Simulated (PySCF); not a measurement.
**Molecular orbitals of SnAt**

r²SCAN at R = 2.831 Å; Sn cc-pVDZ-PP with ECP28, At cc-pVDZ-PP with ECP60; scalar-relativistic core potentials (PySCF 2.14). State: ²Π (doublet), unpaired electrons π ↑. Only the outer orbitals are listed, counted within each symmetry, core potentials removing the inner ones.

```tsv
spin	orbital	occ.	ε (eV)	on Sn (%)	main shells (%)
α	7σ	1	-19.37	3	97 At s
α	8σ	1	-11.86	87	87 Sn s, 11 At p
α	9σ	1	-7.14	38	62 At p, 27 Sn p, 10 Sn s
α	5π	1	-6.67	11	89 At p, 10 Sn p
α	5π	1	-6.61	15	85 At p, 14 Sn p
α	6π	1	-4.28	85	85 Sn p, 14 At p
α	6π	0	-3.85	90	90 Sn p, 10 At p
α	10σ	0	-1.80	76	74 Sn p, 24 At p
α	11σ	0	4.17	96	78 Sn s, 9 Sn p, 8 Sn d
β	7σ	1	-19.34	3	97 At s
β	8σ	1	-11.18	83	82 Sn s, 15 At p
β	9σ	1	-7.01	40	60 At p, 25 Sn p, 14 Sn s
β	5π	1	-6.65	8	91 At p
β	5π	1	-6.41	6	94 At p
β	6π	0	-3.48	92	92 Sn p
β	6π	0	-2.46	94	94 Sn p
β	10σ	0	-1.43	77	74 Sn p, 21 At p
```

Q: Which are the highest filled and the lowest empty level, where do they sit, and how wide is the gap?

A: Highest filled α 6π at -4.28 eV (in %: 85 Sn p, 14 At p); lowest empty α 6π at -3.85 eV (in %: 90 Sn p, 10 At p); the gap at r²SCAN is 0.43 eV. Both belong to one degenerate shell, split only by its one-sided filling, so this is no excitation gap.

* bond order (Mayer): 1.24
* ⟨S²⟩: 0.756
* charge on Sn (Mulliken, basis-dependent): 0.22
* charge on Sn (Löwdin, basis-dependent): 0.11
* dipole moment (positive dipole means Sn(−)At(+)): -1.92 D

Spin–orbit coupling is left out, which matters for elements this heavy, above all for dissociation energies. The state is the lowest determinant that a PBE0 search found; another state may lie lower at other levels.
